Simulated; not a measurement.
# One step, two centres

Four-centre ligand exchange, with the central atom changed down its group and all else kept; in the first member these bonds form or tighten: B–N, C–H; these break or loosen: B–C, H–N.

Gas-phase electronic energies, without zero-point energy, by CCSD(T) at an estimated basis limit (MP2 extrapolated from triple and quadruple zeta, plus CCSD(T) − MP2 in triple zeta); the program, def2-TZVPP and QZVPP, frozen cores, on PBE0-D4/def2-TZVP structures. Extrapolation: Hartree–Fock as exp(−7.88 √X), correlation as X^−2.97. All energies, in kcal/mol, count from the separated reactants, without counterpoise correction; the start and end structures are the complexes reached by relaxing down from the saddle, and deeper ones may exist. Brackets give SMILES, or, where every atom is bracketed, only which atoms are joined. Steps whose reference was doubtful or whose search ended elsewhere are left out.

| reactants | products | start structure | saddle | end structure |
| --- | --- | --- | --- | --- |
| CH₅B ([BH2][CH3]) + CH₅N ([CH3][NH2]) | CH₆BN ([BH2][NH][CH3]) + CH₄ | -30.83 | 14.99 | -39.27 |
| CH₅Al ([CH3][AlH2]) + CH₅N ([CH3][NH2]) | CH₆AlN ([CH3][NH][AlH2]) + CH₄ | -31.78 | ? | -27.13 |

What is the height of the saddle for CH₅Al ([CH3][AlH2]) + CH₅N ([CH3][NH2])? (An estimate is asked for; the value comes from the calculation.)

By the calculation: 4.05 kcal/mol relative to the separated reactants, the lower of the two; above its start structure the barrier is 4.05 − (-31.78) ≈ 35.83 kcal/mol.

With the table complete: take k = (k_BT/h) exp(−E/k_BT), E being the saddle less the start structure. Which steps would take under a second at 573 K (300 °C)?

k = 1 s⁻¹ needs E = k_BT ln(k_BT/h × 1 s) = 0.04938 eV × 30.1 = 1.49 eV = 34 kcal/mol. Zero-point energy and entropy, left out here, can move a barrier by 0.15 eV or more, so: too close to call: CH₅Al ([CH3][AlH2]) + CH₅N ([CH3][NH2]) (35.83); clearly slower: CH₅B ([BH2][CH3]) + CH₅N ([CH3][NH2]) (45.82) (barriers in kcal/mol). These are rates out of the complex; where it is weakly bound it falls apart first at this temperature, and the saddle's height above the separated reactants, with the entropy of meeting, sets the rate.

This is the kind of exchange with an N–H group that builds nitride films in atomic layer and chemical vapour deposition.

No T1 diagnostic of these runs exceeds 0.012.

For scale, one of the runs: CCSD(T)/def2-TZVPP, 275 basis functions, launched by `dft run in.yaml --threads 4 --pin off --events-out ev --progress --plain --max-ram 9574MiB`. Time: 2.6 min of wall clock on 4 CPU threads of an Arm Neoverse V2; the host was shared. Peak host memory: 7.4 GiB.
